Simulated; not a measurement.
Problem. Fr, configuration [Rn] 5f1 (not the ground configuration). Method: Dirac Kohn-Sham, PBE, spin-unpolarised, spherical densities, finite nucleus; open shells are shared between the two j in proportion to 2j + 1; Fermi nuclear charge, rms radius 5.6951 fm; computed with a radial shooting solver on a logarithmic mesh with Libxc functionals.

Spin-orbit splittings of the eigenvalues, e(l+1/2) - e(l-1/2), with zeta = 2 splitting/(2l+1) and mean radii in bohr:

shell  occ.  splitting (eV)   zeta (eV)  <r> j=l-1/2  <r> j=l+1/2
2p        6               ?           ?      0.05011      0.05967
3p        6           660.0       440.0       0.1506       0.1679
3d       10           137.6       55.02       0.1453       0.1505
4p        6           167.0       111.3       0.3495       0.3849
4d       10           31.07       12.43       0.3850       0.3960
4f       14           7.619       2.177       0.3944       0.4001
5p        6           35.75       23.84       0.7893       0.8719
5d       10           4.964       1.985        1.017        1.049
5f        1      0.00008518  0.00002434        17.16        17.16
6p        6           4.609       3.072        2.045        2.324

Estimate the 2p splitting.

Solution. 2909 eV (zeta = 1939 eV).

The run behind this needed 0.23 s of wall time on one thread (processor not recorded).
